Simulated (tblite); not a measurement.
Level: GFN2-xTB in tblite, geometry and Hessian alike; calculated harmonic values, unscaled, isolated species. The method is semi-empirical: single wavenumbers can be off by several per cent or more. Modes of hydrogen on silicon can be 10 to 20 % off. One conformer each. Thermal functions are those of the rigid rotor and harmonic oscillator, without mixing of conformers.

Question: Order these by their zero-point energy, highest first (kJ/mol).
A. `FC(F)O[C@@]12CCCC[C@@H]1O2`
B. `[SiH3]N([SiH2]CCC#N)CC`
C. `O(C)C[C@@H]1C(=C)[C@@H]1OC(F)F`
D. `CC(=O)CCC(F)(F)F`
E. `CC(C)(C)[P@](=O)([O-])C1CC1`

Answer: E (522.0), B (462.4), A (432.8), C (416.9), D (300.3).

```tsv
SMILES	atoms	mass (u)	symmetry number	modes under 300 cm⁻¹	ZPE (kJ/mol)	S translation (J/(mol K))	S rotation	S vibration	S	Cp
CC(C)(C)[P@](=O)([O-])C1CC1	24	161.07	1	12	522.0	183.0	131.1	264.1	578.2	295.0
CCN([SiH3])[SiH2]CCC#N	23	158.07	1	11	462.4	182.7	134.9	307.3	625.0	300.2
FC(F)O[C@@]12CCCC[C@@H]1O2	21	164.06	1	6	432.8	183.2	132.6	213.1	528.8	261.2
C=C1[C@@H](COC)[C@H]1OC(F)F	21	164.06	1	10	416.9	183.2	134.7	263.0	580.9	272.7
CC(=O)CCC(F)(F)F	16	140.04	1	6	300.3	181.2	130.0	206.6	517.8	215.1
```

Entropies and Cp are for 500 K and 1 bar.

Cost: 3 of the runs behind this (GFN2-xTB harmonic vibrations; inputs of 21 to 23 atoms) needed 0.9 to 1.6 s of wall time each, on one thread of various Arm Neoverse and Intel Xeon processors. The hosts were shared with other jobs.
